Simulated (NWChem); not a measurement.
```csv
,SMILES,formula,geometry optimised at
A,C=C(Br)I,C2H2BrI,PBE0/def2-SVP
B,[SeH][Be][Br],BeHSeBr,PBE0/def2-SVP
C,OB(O)S,BH3SO2,PBE0/def2-SVP
D,[OH][Ga]([OH])[SH],GaH3SO2,PBE0/def2-SVP
```

### Question
Rank by lowest singlet excitation energy, lowest first, as NWChem gives it at B3LYP/def2-SVPD, TDA; def2 core potentials past Kr. Flexible species stand in one conformer each, which need not be the lowest.

### Answer
A (4.18 eV), B (4.76 eV), D (5.04 eV), C (5.51 eV)
